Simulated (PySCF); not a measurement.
These 2 structures share the formula C4H9B. Level of theory: PBE0-D3(BJ)/def2-SVP geometry optimisation, gas phase (PySCF). Energies are electronic, without zero-point or thermal terms, for one conformer each. No frequencies were run at this level. Point groups hold within 0.08 Å.

Question: Rank from lowest to highest electronic energy at this level (kcal/mol).
A. `[BH2:1][CH2:2][CH2:3][CH:4]=[CH2:5]` with H–B1–C2–C3 179° and -1°, B1–C2–C3–C4 180°, C2–C3–C4–C5 119°
B. `[CH2:1]=[C:2]([CH3:3])[BH:4][CH3:5]` with C1–C2–B4–C5 180°

Answer: B (0.0), A (18.6).

| SMILES | E (Eh) | E rel (kcal/mol) | dipole (D) | point group | A, B, C (MHz) |
| --- | --- | --- | --- | --- | --- |
| C=C(C)BC | -182.30996 | 0.0 | 0.68 | – | 8070, 3493, 2513 |
| BCCC=C | -182.28032 | 18.6 | 0.44 | C1 | 19060, 2181, 2138 |

Q: How do the relative energies change in single points at PBE0/pcSseg-1 (no added dispersion term) on the same geometries?

A: 
| SMILES | PBE0-D3(BJ)/def2-SVP (kcal/mol) | PBE0/pcSseg-1 (kcal/mol) | shift |
| --- | --- | --- | --- |
| C=C(C)BC | 0.0 | 0.0 | 0.0 |
| BCCC=C | 18.6 | 18.4 | -0.2 |

Each column counts from its own lowest isomer. The order is unchanged; the largest shift is 0.2 kcal/mol.

Q: As an exercise, what shares would exp(−E/RT) give at 2000 K from these electronic energies alone (no entropy, no degeneracies)?

A: RT = 3.974 kcal/mol: C=C(C)BC 99.1 %, BCCC=C 0.9 %.

Wall-clock times with 14 atoms in the input: PBE0/pcSseg-1 NMR shielding (2 runs), 6.4 to 12 s each; PBE0-D3(BJ)/def2-SVP geometry optimisation (2 runs), 20 to 66 s each. They ran on one thread of Arm Neoverse V2 or Intel Xeon 6975P-C. Each time covers all that its run computed. The hosts were shared, so the times are rough.
